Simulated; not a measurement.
Reaction (formal exchange of groups at a Te–Al bond): `[CH3][AlH][Te][SiH3]` + ethane → `CC[Te][SiH3]` + `[CH3][AlH2]`

Calculated with an electronic-structure code (gas phase, PBE0-D4/def2-TZVP geometries, no zero-point term in ΔE). CCSD(T)/CBS is the MP2 limit (def2-TZVPP, def2-QZVPP) plus CCSD(T) − MP2 in def2-TZVPP, frozen cores. This one scheme is used for every species. DFT in def2-TZVPP. B3LYP here is the variant with VWN-RPA as its local correlation; programs differ in this. Elements past krypton have def2 core potentials. For Te outer-core shells are correlated without core-valence functions, which leaves a few kJ/mol of doubt a bond. One conformer a species, not always the lowest.

`[CH3][AlH][Te][SiH3]`:

Z-matrix (Å, degrees):
```
C
Al 1 1.948
H 1 1.095 2 109.8
H 1 1.095 2 109.9 3 117.0
H 1 1.091 2 114.3 3 -121.3
Te 2 2.532 1 122.7 3 117.6
H 2 1.585 1 122.5 3 -62.3
Si 6 2.494 2 93.5 1 0.2
H 8 1.484 6 107.1 2 179.7
H 8 1.485 6 111.2 2 60.4
H 8 1.485 6 111.2 2 -61.0
```

`CC`:

Cartesian coordinates in Å:
```
C -0.430 0.062 0.623
C 0.430 -0.062 -0.623
H -1.043 0.966 0.596
H -1.106 -0.790 0.727
H 0.182 0.107 1.527
H 1.043 -0.966 -0.596
H 1.106 0.790 -0.727
H -0.182 -0.107 -1.527
```

`CC[Te][SiH3]`:

```xyz
12

C    -0.698    1.128    1.838
C    -0.191    0.684    0.483
Te   -0.073   -1.477    0.388
Si    0.749   -1.519   -1.954
H    -1.697    0.735    2.042
H    -0.755    2.220    1.881
H    -0.037    0.798    2.642
H     0.811    1.064    0.283
H    -0.857    0.999   -0.320
H     0.930   -2.946   -2.319
H    -0.228   -0.886   -2.879
H     2.045   -0.801   -2.084
```

`[CH3][AlH2]`:

Cartesian coordinates in Å:
```
C -0.065 -0.510 0.733
Al 0.088 0.575 -0.881
H 0.896 -0.916 1.059
H -0.441 0.110 1.557
H -0.770 -1.336 0.617
H 1.437 1.350 -1.212
H -1.145 0.727 -1.873
```

```tsv
level	ΔE (kJ/mol)	difference from CCSD(T)/CBS
r2SCAN-D4	178.6	7.1
B3LYP-D4	169.6	-1.9
ωB97X-V	171.0	-0.5
ωB97M-V	172.9	1.4
PBE0	178.7	7.2
MP2/def2-TZVPP	175.4	3.9
SCS-MP2/def2-TZVPP	170.1	-1.4
CCSD(T)/def2-TZVPP	171.3	-0.2
HF/def2-QZVPP	177.8	6.3
CCSD/CBS(def2)	172.4	0.9
CCSD(T)/CBS	171.5	0
```

Largest T1 diagnostic among the species: 0.011.

From PBE to PBE0 (25 % exact exchange), in def2-TZVPP and without D4, ΔE moves by +6.0 kJ/mol. In def2-TZVPP, CCSD(T) changes the Hartree–Fock value by −8.1 kJ/mol (the triples alone add −0.9 kJ/mol) and MP2 changes it by −4.1 kJ/mol.

CCSD(T)/CBS has its own doubt, a few kJ/mol and more with outer-core shells, so smaller differences from it don't rank the levels.

Wall times of runs on species here (7 to 12 atoms): PBE0-D4/def2-TZVPP single point (4 runs), 0.65 to 6 s each on 2 to 4 threads; r2SCAN-D4/def2-TZVPP single point (4 runs), 1.1 to 9 s each on 2 to 4 threads; wB97X-V/def2-TZVPP single point (4 runs), 2.4 to 16 s each on 2 to 4 threads; PBE0-D4/def2-TZVP relaxation (4 runs), 2.7 to 41 s each on 2 to 4 threads; MP2/def2-QZVPP single point (2 runs), 40 to 42 s each on 4 threads; CCSD(T)/def2-QZVPP single point (2 runs), 4.8 to 6.2 min each on 2 threads. The processor was Arm Neoverse V1 (where recorded). Some hosts were shared, so the times are rough. The program was a development build.
